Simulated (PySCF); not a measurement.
Members of one family of related compounds. Computed, not measured: PySCF 2.14.0, density-fitted response routines, TDDFT CAM-B3LYP/def2-SVPD, vertical, gas phase, core orbitals frozen in the response. Geometries: GFN2-xTB; one conformer of each isolated species. Triplets are in the Tamm–Dancoff approximation. 'Strongest' means the level of largest summed f among the lowest 8 singlets; it needn't be the same kind of state in each.

Task: Rank by computed LUMO energy, lowest first.
A. `COC(=O)C1=NN=CO1`
B. `CC1=NN=C(C)O1`
C. `CC(=O)c1nnc(C)o1`
D. `C#Cc1nnc(C)o1`
E. `COC1=NN=C(C)O1`
F. `[SiH3]c1nnco1`
G. `CC(=O)c1nnco1`
H. `c1(nnc(o1)Cl)C`

Result: G (-1.33 eV), C (-1.14 eV), A (-1.00 eV), D (-0.42 eV), F (0.12 eV), H (0.38 eV), B (0.94 eV), E (1.17 eV).

| SMILES | LUMO (eV) | strongest (eV) | gap (eV) | f (S1) | S1 (eV) | f (strongest) | S1 mainly |
| --- | --- | --- | --- | --- | --- | --- | --- |
| CC(=O)c1nnco1 | -1.33 | 5.87 | 8.38 | 0.000 | 3.93 | 0.31 | H→L (89%) |
| CC(=O)c1nnc(C)o1 | -1.14 | 5.61 | 8.39 | 0.000 | 3.95 | 0.36 | H→L (88%) |
| COC(=O)c1nnco1 | -1.00 | 6.07 | 8.85 | 0.001 | 4.95 | 0.37 | H→L (91%) |
| C#Cc1nnc(C)o1 | -0.42 | 5.48 | 8.41 | 0.001 | 5.25 | 0.35 | H-1→L (95%) |
| [SiH3]c1nnco1 | 0.12 | 6.64 | 9.65 | 0.000 | 5.57 | 0.26 | H→L (95%) |
| Cc1nnc(Cl)o1 | 0.38 | 6.44 | 9.57 | 0.000 | 5.92 | 0.31 | H-1→L (97%) |
| Cc1nnc(C)o1 | 0.94 | 6.70 | 9.87 | 0.000 | 5.99 | 0.28 | H-1→L (97%) |
| COc1nnc(C)o1 | 1.17 | 6.56 | 9.70 | 0.001 | 6.33 | 0.30 | H-1→L+1 (96%) |

H and L stand for HOMO and LUMO.

Run times: 8 timed runs behind this (TDDFT CAM-B3LYP/def2-SVPD; inputs of 10 to 15 atoms) took 19 s to 2.3 min of wall time each (median 36 s), on one thread of Arm Neoverse V1 or Intel Xeon Platinum 8488C (where recorded). Some hosts were shared with other jobs, which can slow a run.
